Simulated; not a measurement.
Values are calculated unless marked as measured or tabulated.
Db, 105 electrons, occupied as [Rn] 5f14 6d4 7s1 (not the ground configuration).

Level of theory: scalar-relativistic Kohn-Sham, r2SCAN, spin-unpolarised, spherical densities, finite nucleus; meta-GGA in the generalised Kohn-Sham scheme; Fermi nuclear charge, rms radius 5.96 fm (estimated from 0.836 A^(1/3) + 0.57 fm) (a radial shooting solver on a logarithmic mesh with Libxc functionals).

Energy parts (hartree):
total: -39452.9711
kinetic: 49661.4056
electron-nucleus: -102867.2847
Hartree: 14356.1545
exchange-correlation: -603.2465

Orbitals (lengths in bohr, moments of r in powers of bohr; r(90%) holds 90 % of the orbital's charge):
orbital,occ.,eigenvalue (hartree),r(90%),<r^2>
1s,2,-5945.833,0.0208,0.0001756
2s,2,-1174.976,0.0730,0.002574
2p,6,-920.7494,0.0743,0.002515
3s,2,-309.4756,0.177,0.01659
3p,6,-240.7312,0.192,0.01900
3d,10,-192.9505,0.181,0.01608
4s,2,-85.18378,0.367,0.07460
4p,6,-62.81793,0.408,0.09102
4d,10,-44.51947,0.431,0.09830
4f,14,-26.65458,0.428,0.09110
5s,2,-20.42849,0.728,0.2990
5p,6,-13.19720,0.837,0.3910
5d,10,-6.75632,0.977,0.5168
6s,2,-3.10328,1.58,1.390
6p,6,-1.36428,2.05,2.266
5f,14,-0.84798,1.40,0.9671
7s,1,-0.22346,4.72,11.57
6d,4,-0.08886,4.31,8.603

The highest occupied level is 6d at -2.418 eV. Summed over all electrons, <r^2> = 87.30 bohr^2, which gives a Langevin (diamagnetic) susceptibility term of -69.1 x 10^-6 cm^3/mol. The electron density at the nucleus is 2.136e+07 e/bohr^3 (large components only).

Cost: the run behind this took 0.21 s of wall time on one thread (processor not recorded).
